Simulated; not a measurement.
All-electron atom: the ruthenium ion Ru2+ in [Ar] 3d10 4s1 4p6 4d6 4f1 (not the ground configuration). Calculated with a radial shooting solver on a logarithmic mesh with Libxc functionals: scalar-relativistic Kohn-Sham, r2SCAN, spin-polarised, spherical densities, finite nucleus; open shells are filled with parallel spins first (spin-orbit coupling, left out, can overturn this in heavy ions); meta-GGA in the generalised Kohn-Sham scheme; Fermi nuclear charge, rms radius 4.4809 fm.

Unscreened Slater integrals over Kohn-Sham orbitals (eV). They are taken over the spin-up orbitals. Empty in this configuration: 5s.

| integral | value |
|---|---|
| F0(4f,4f) | 4.6807 |
| F2(4f,4f) | 2.3821 |
| F4(4f,4f) | 1.5401 |
| F6(4f,4f) | 1.1236 |
| F0(4f,4d) | 6.1689 |
| F2(4f,4d) | 1.1469 |
| F4(4f,4d) | 0.49151 |
| G1(4f,4d) | 0.75840 |
| G3(4f,4d) | 0.43366 |
| G5(4f,4d) | 0.29605 |
| F0(4f,4p) | 6.2198 |
| F2(4f,4p) | 0.83337 |
| G2(4f,4p) | 0.30746 |
| G4(4f,4p) | 0.20021 |
| F0(4f,4s) | 6.2319 |
| G3(4f,4s) | 0.19429 |
| F0(4f,5s) | 5.8619 |
| G3(4f,5s) | 1.2265 |
| F0(4d,4d) | 17.619 |
| F2(4d,4d) | 8.9417 |
| F4(4d,4d) | 5.8917 |
| F0(4d,4p) | 19.518 |
| F2(4d,4p) | 9.7657 |
| G1(4d,4p) | 12.275 |
| G3(4d,4p) | 7.5431 |
| F0(4d,4s) | 20.131 |
| G2(4d,4s) | 9.0329 |
| F0(4d,5s) | 11.523 |
| G2(4d,5s) | 1.9722 |
| F0(4p,4p) | 22.212 |
| F2(4p,4p) | 11.738 |
| F0(4p,4s) | 23.144 |
| G1(4p,4s) | 15.778 |
| F0(4p,5s) | 11.947 |
| G1(4p,5s) | 0.92463 |
| F0(4s,4s) | 24.225 |
| F0(4s,5s) | 12.076 |
| G0(4s,5s) | 0.61746 |
| F0(5s,5s) | 9.5902 |

Derived for the open shells (J is the average intra-shell exchange parameter used in DFT+U). 4d: Racah B = F2/49 - 5 F4/441 = 0.1157 eV, C = 35 F4/441 = 0.4676 eV, C/B = 4.04, F4/F2 = 0.659, J = (F2 + F4)/14 = 1.060 eV. 4f: F4/F2 = 0.647, F6/F2 = 0.472, J = (286 F2 + 195 F4 + 250 F6)/6435 = 0.1962 eV.

Time and hardware: the calculation behind this took 0.25 s (wall time) on one thread (processor not recorded).
